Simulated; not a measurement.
The numbers below are computed, except where a source is named.
Cd, 48 electrons, occupied as [Ar] 3d10 4s2 4p5.75 4d10 5s2 5p0.25 (fractional occupations, a model configuration).

Code: a radial shooting solver on a logarithmic mesh with Libxc functionals. Model: Dirac Kohn-Sham, PBE, spin-unpolarised, spherical densities, finite nucleus; open shells are shared between the two j in proportion to 2j + 1; Fermi nuclear charge, rms radius 4.6087 fm.

Energy parts (eV):
part                       energy
total                 -152255.766
kinetic                159650.997
electron-nucleus      -369310.487
Hartree                 61609.653
exchange-correlation    -4205.929

Orbitals (lengths in bohr, moments of r in powers of bohr; r(90%) holds 90 % of the orbital's charge):
| orbital | occ. | eigenvalue (eV) | <r^2> | <r^4> | r(90%) |
|---|---|---|---|---|---|
| 1s1/2 | 2 | -26510.86 | 0.001250 | 4.065e-06 | 0.0546 |
| 2s1/2 | 2 | -3936.845 | 0.02037 | 0.0007161 | 0.203 |
| 2p1/2 | 2 | -3665.233 | 0.01520 | 0.0004648 | 0.182 |
| 2p3/2 | 4 | -3472.763 | 0.01652 | 0.0005392 | 0.189 |
| 3s1/2 | 2 | -735.7073 | 0.1468 | 0.03300 | 0.527 |
| 3p1/2 | 2 | -626.8401 | 0.1420 | 0.03246 | 0.526 |
| 3p3/2 | 4 | -592.4652 | 0.1508 | 0.03651 | 0.542 |
| 3d3/2 | 4 | -399.8081 | 0.1318 | 0.03241 | 0.526 |
| 3d5/2 | 6 | -392.8229 | 0.1344 | 0.03364 | 0.531 |
| 4s1/2 | 2 | -107.8585 | 0.8733 | 1.146 | 1.27 |
| 4p1/2 | 1.91667 | -72.9062 | 1.006 | 1.592 | 1.38 |
| 4p3/2 | 3.83333 | -67.0521 | 1.073 | 1.820 | 1.43 |
| 4d3/2 | 4 | -13.7945 | 1.924 | 7.619 | 2.00 |
| 4d5/2 | 6 | -13.0806 | 1.987 | 8.197 | 2.04 |
| 5s1/2 | 2 | -6.3149 | 9.259 | 146.9 | 4.29 |
| 5p1/2 | 0.0833333 | -1.7037 | 21.30 | 910.1 | 6.74 |
| 5p3/2 | 0.166667 | -1.5054 | 23.75 | 1135 | 7.12 |

The highest occupied level is 5p3/2 at -1.505 eV. The electron density at the nucleus is 1.595e+05 e/bohr^3. The density falls to 0.001 e/bohr^3 at r = 4.46 bohr.

The run behind this took 0.21 s of wall time on one thread (processor not recorded).
